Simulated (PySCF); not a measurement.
# Telling isomers of C$_{7}$H$_{9}$FSi apart by NMR

PySCF 2.14 calculation with structure optimised with GFN2-xTB and shieldings: GIAO PBE0/pcSseg-1; isolated molecule, relativity neglected, fast rotation and ring inversion assumed for equivalent nuclei, one conformer.

References, each an isolated molecule treated in the same way: TMS for 1H, 13C. Splittings of carbon signals by F and P are missing where no couplings were computed. Where no couplings were computed, multiplicities follow the n + 1 count of equivalent neighbours, and m marks all less simple cases (inequivalent or close neighbours, rings, F or P nearby). Shifts are as computed. Against solution values, carbons near 30 ppm lie about +3 ppm off and those near 130 ppm about +5 ppm. Of 1309 compounds with measured shifts, 239 miss one by over three times the rms of a fit or turn the order of signals round; such compounds aren't used in these exercises.

(1) Tabulate the signals of `C#C[Si@H]1[C@H](C(=C)C)[C@@H]1F`, `C=C(F)C(=C)C#CC[SiH3]` and their relative energies.

(2) What is the quickest way to tell C#C[Si@H]1[C@H](C(=C)C)[C@@H]1F from C=C(F)C(=C)C#CC[SiH3]?

## Answers

(1) 
```json
{"SMILES": "C#C[Si@H]1[C@H](C(=C)C)[C@@H]1F", "carbon types": "2×C 3×CH 1×CH2 1×CH3", "δC": "149.3, 120.3, 103.1, 84.8, 84.4, 35.9, 26.1", "δH": "5.57 (m, 1H), 5.27 (m, 1H), 5.26 (m, 1H), 4.02 (m, 1H), 2.43 (m, 1H), 1.82 (s, 3H), 1.72 (d, 1H)", "E rel. (kcal/mol)": "15.5"}
{"SMILES": "C=C(F)C(=C)C#CC[SiH3]", "carbon types": "4×C 3×CH2", "δC": "173.4, 130.2, 129.8, 101.2, 99.6, 82.3, 0.8", "δH": "6.15 (m, 1H), 5.89 (m, 1H), 5.40 (m, 1H), 5.17 (m, 1H), 4.05 (t, 3H), 2.04 (q, 2H)", "E rel. (kcal/mol)": "0.0"}
```

Energies are electronic energies at PBE0/pcSseg-1 on these geometries, without zero-point or thermal terms, each for the one conformer computed, which needn't be the lowest.

(2) Both give the same number of carbon signals, but DEPT or the intensities differ. The first has a terminal alkyne carbon (CH) at 103.1 ppm, the second a propargylic sp3 CH2 bonded to Si at 0.8 ppm. Their most deshielded carbons lie at 149.3 and 173.4 ppm. In the proton spectra the most deshielded non-exchanging signals are 5.57 (m, 1H) and 6.15 (m, 1H).

Of two timed runs behind this (PBE0/pcSseg-1 NMR shielding; inputs of 18 atoms), the shorter needed 42 s of wall time and the longer 69 s, on one thread of Arm Neoverse N1 or Arm Neoverse V1. The hosts were shared with other jobs.
